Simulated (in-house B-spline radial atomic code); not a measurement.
Orbital energies and mean radii along the 81-electron series, configuration [Xe] 4f14 5d10 5f1 6s2. The effective charge is n√(-2ε), a non-relativistic measure. Computed with an all-electron radial atomic-structure program (B-spline basis): Dirac-Hartree-Fock, average of the configuration, finite nuclei.

For ions that NIST doesn't list, the configuration is carried over from the isoelectronic series.

```csv
ion,Z,energy of 5f7/2 (Eh),mean radius of 5f7/2 (bohr),energy of 5d3/2 (Eh),mean radius of 5d3/2 (bohr),energy of 5d5/2 (Eh),mean radius of 5d5/2 (bohr),energy of 5f5/2 (Eh),mean radius of 5f5/2 (bohr),effective charge of 5f7/2
Rg30+,111,-30.44,0.60165,-39.391,0.54497,-38.117,0.56386,-30.75,0.5933,39.013
Cn31+,112,?,?,?,?,?,?,?,?,?
Fl33+,114,-35.734,0.56516,-45.519,0.5167,-44.005,0.53533,-36.116,0.55699,42.27
Mc34+,115,-37.58,0.55408,-47.65,0.50792,-46.049,0.52649,-37.987,0.54596,43.347
Lv35+,116,-39.466,0.54347,-49.827,0.49944,-48.136,0.51795,-39.901,0.5354,44.422
Ts36+,117,?,?,?,?,?,?,?,?,?
Og37+,118,-43.359,0.52356,-54.313,0.4833,-52.431,0.50171,-43.852,0.51557,46.561
```

(1) Fill in the row of Cn31+.

(2) Fill in the row of Ts36+.

(3) How does the screening of 5f7/2 change?

## Answers

(1) energy of 5f7/2 (Eh): -32.164; mean radius of 5f7/2 (bohr): 0.5889; energy of 5d3/2 (Eh): -41.389; mean radius of 5d3/2 (bohr): 0.5352; energy of 5d5/2 (Eh): -40.038; mean radius of 5d5/2 (bohr): 0.554; energy of 5f5/2 (Eh): -32.497; mean radius of 5f5/2 (bohr): 0.58062; effective charge of 5f7/2: 40.102.

(2) energy of 5f7/2 (Eh): -41.393; mean radius of 5f7/2 (bohr): 0.53331; energy of 5d3/2 (Eh): -52.048; mean radius of 5d3/2 (bohr): 0.49124; energy of 5d5/2 (Eh): -50.263; mean radius of 5d5/2 (bohr): 0.50969; energy of 5f5/2 (Eh): -41.856; mean radius of 5f5/2 (bohr): 0.52528; effective charge of 5f7/2: 45.493.

(3) Z less the effective charge goes from 71.99 at Z = 111 to 71.44 at Z = 118.

Time and hardware: 7 timed runs behind this needed 0.88 to 3.8 s of wall time each (median 1.3 s), on one thread (processor not recorded).
